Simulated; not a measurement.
Reactions of CH4BrClSi, SMILES `ClC[SiH2]Br`.

Computed with an electronic-structure code on PBE0-D4/def2-TZVP structures; ΔE is electronic, products minus reactants. CCSD(T)/CBS adds triple-zeta CCSD(T) − MP2 to the extrapolated MP2 energy (def2 sets, frozen cores). This one scheme is used for every species. DFT in def2-TZVPP. For Br, Se outer-core shells are correlated without core-valence functions, which leaves a few kJ/mol of doubt a bond. Scalar relativity is left out up to krypton. One conformer a species, not always the lowest.

```
                                       reaction  CCSD(T)/CBS(def2) (kcal/mol)
        `ClC[SiH2]Br` + H₂ → `[SiH3]Br` + `CCl`                          -5.9
 `ClC[SiH2]Br` + H₂Se → `[SeH][SiH2]Br` + `CCl`                         -17.0
    `ClC[SiH2]Br` + `BO` → `BO[SiH2]Br` + `CCl`                         -23.0
         `ClC[SiH2]Br` + H₂ → `C[SiH2]Br` + HCl                         -24.2
      `ClC[SiH2]Br` + HCl → `ClC[SiH2]Cl` + HBr                          -1.1
     `ClC[SiH2]Br` + HBr → `Br[SiH2]Br` + `CCl`                             ?
              `ClC[SiH2]Br` → `CCl` + `[SiH]Br`                          44.2
       `ClC[SiH2]Br` + NH₃ → `N[SiH2]CCl` + HBr                             ?
`ClC[SiH2]Br` + `C#CO` → `C#CO[SiH2]Br` + `CCl`                             ?
   `ClC[SiH2]Br` + CH₃NH₂ → `CN[SiH2]CCl` + HBr                           9.7
```

Q: Fill in the missing values. (An estimate is asked.)

A: Computed: `ClC[SiH2]Br` + HBr → `Br[SiH2]Br` + `CCl`: -23.8 kcal/mol; `ClC[SiH2]Br` + NH₃ → `N[SiH2]CCl` + HBr: +10.6 kcal/mol; `ClC[SiH2]Br` + `C#CO` → `C#CO[SiH2]Br` + `CCl`: -23.8 kcal/mol.

Largest T1 diagnostic: 0.014, for `BO`.

Wall times of runs on species here (2 to 13 atoms): PBE0-D4/def2-TZVPP single point (20 runs), 0.05 to 7.5 s each; CCSD(T)/def2-TZVPP single point (20 runs), 0.1 s to 4.4 min each; PBE0-D4/def2-TZVP relaxation (20 runs), 0.15 to 47 s each; PBE0-D4/def2-TZVP vibrational analysis (18 runs), 0.15 s to 4 min each. They ran on 2 to 4 threads of various AMD EPYC, Arm Neoverse and Intel Xeon processors (where recorded). Some hosts were shared, and the program was a development build.
